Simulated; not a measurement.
Reactions of CH$_{6}$OSiTe, SMILES `OC([SiH3])[TeH]`.

Program: an electronic-structure code. Geometries: PBE0-D4/def2-TZVP. ΔE: electronic, gas phase. CBS: MP2 limit from def2 TZ/QZ plus the TZ coupled-cluster correction, frozen cores. This one scheme is used for every species. Functionals use def2-TZVPP. def2 core potentials past Kr. For Cd, Ge, Te outer-core shells are correlated without core-valence functions, which leaves a few kJ/mol of doubt a bond. Scalar relativity is left out up to krypton. Each species was taken in one conformer, which may not be the lowest.

```json
{"reaction": "`OC([SiH3])[TeH]` + `C=C([SiH3])S` → `C=C(S)[SiH2][SiH3]` + `OC[TeH]`", "r2SCAN-D4 (kJ/mol)": "-21", "HF/CBS(def2) (kJ/mol)": "-12", "ωB97X-V (kJ/mol)": "-17", "B2PLYP (kJ/mol)": "-14", "CCSD(T)/CBS(def2) (kJ/mol)": "-12"}
{"reaction": "`OC([SiH3])[TeH]` + `NC(F)[SiH2]Cl` → `NC([SiH3])[SiH2]Cl` + `OC(F)[TeH]`", "r2SCAN-D4 (kJ/mol)": "-11", "HF/CBS(def2) (kJ/mol)": "-5", "ωB97X-V (kJ/mol)": "-10", "B2PLYP (kJ/mol)": "-5", "CCSD(T)/CBS(def2) (kJ/mol)": "-6"}
{"reaction": "`OC([SiH3])[TeH]` + `NC(N)S` → `NC(S)N[SiH3]` + `OC[TeH]`", "r2SCAN-D4 (kJ/mol)": "-60", "HF/CBS(def2) (kJ/mol)": "-73", "ωB97X-V (kJ/mol)": "-61", "B2PLYP (kJ/mol)": "-63", "CCSD(T)/CBS(def2) (kJ/mol)": "-58"}
{"reaction": "`OC([SiH3])[TeH]` + `[SiH3]N[SiH2]Cl` → `[SiH3][SiH2]N[SiH2]Cl` + `OC[TeH]`", "r2SCAN-D4 (kJ/mol)": "-15", "HF/CBS(def2) (kJ/mol)": "-4", "ωB97X-V (kJ/mol)": "-12", "B2PLYP (kJ/mol)": "-7", "CCSD(T)/CBS(def2) (kJ/mol)": "-7"}
{"reaction": "`OC([SiH3])[TeH]` + `[NH2][Cd][OH]` → `[NH2][Cd][O][SiH3]` + `OC[TeH]`", "r2SCAN-D4 (kJ/mol)": "-119", "HF/CBS(def2) (kJ/mol)": "-157", "ωB97X-V (kJ/mol)": "-123", "B2PLYP (kJ/mol)": "-127", "CCSD(T)/CBS(def2) (kJ/mol)": "-117"}
{"reaction": "`OC([SiH3])[TeH]` + `NB(O)O[SiH3]` → `NB(O)[TeH]` + `OC([SiH3])O[SiH3]`", "r2SCAN-D4 (kJ/mol)": "112", "HF/CBS(def2) (kJ/mol)": "118", "ωB97X-V (kJ/mol)": "104", "B2PLYP (kJ/mol)": "114", "CCSD(T)/CBS(def2) (kJ/mol)": "117"}
{"reaction": "`OC([SiH3])[TeH]` + `[OH][GeH]` → `[SiH3][O][GeH]` + `OC[TeH]`", "r2SCAN-D4 (kJ/mol)": "-100", "HF/CBS(def2) (kJ/mol)": "-136", "ωB97X-V (kJ/mol)": "-103", "B2PLYP (kJ/mol)": "-109", "CCSD(T)/CBS(def2) (kJ/mol)": "-101"}
{"reaction": "`OC([SiH3])[TeH]` + `B[SiH2]CF` → `B[SiH2]C[SiH3]` + `OC(F)[TeH]`", "r2SCAN-D4 (kJ/mol)": "-82", "HF/CBS(def2) (kJ/mol)": "-75", "ωB97X-V (kJ/mol)": "-77", "B2PLYP (kJ/mol)": "-74", "CCSD(T)/CBS(def2) (kJ/mol)": "-72"}
{"reaction": "`OC([SiH3])[TeH]` + `SS` → `[SiH3]SS` + `OC[TeH]`", "r2SCAN-D4 (kJ/mol)": "-70", "HF/CBS(def2) (kJ/mol)": "-74", "ωB97X-V (kJ/mol)": "-67", "B2PLYP (kJ/mol)": "-69", "CCSD(T)/CBS(def2) (kJ/mol)": "-66"}
{"reaction": "`OC([SiH3])[TeH]` + H₂O → `OC(O)[SiH3]` + H₂Te", "r2SCAN-D4 (kJ/mol)": "24", "HF/CBS(def2) (kJ/mol)": "2", "ωB97X-V (kJ/mol)": "15", "B2PLYP (kJ/mol)": "23", "CCSD(T)/CBS(def2) (kJ/mol)": "39"}
```

Largest T1 diagnostic: 0.016, for `[OH][GeH]`.

Wall times of runs on species here (3 to 13 atoms): PBE0-D4/def2-TZVPP single point (25 runs), 0.2 to 8 s each on 2 to 4 threads; r2SCAN-D4/def2-TZVPP single point (25 runs), 0.45 to 8.5 s each on 2 to 4 threads; wB97X-V/def2-TZVPP single point (25 runs), 0.5 to 13 s each on 2 to 4 threads; PBE0-D4/def2-TZVP relaxation (25 runs), 0.8 to 84 s each on 2 to 4 threads; PBE0-D4/def2-TZVP vibrational analysis (19 runs), 0.8 s to 6.3 min each on 2 to 4 threads; CCSD(T)/def2-TZVPP single point (25 runs), 0.3 s to 15 min each on 2 to 4 threads, plus one NVIDIA H100 GPU for one of the runs. They ran on various AMD EPYC, Arm Neoverse and Intel Xeon processors (where recorded). Some hosts and some GPUs were shared, so the times are rough. The program was a development build.
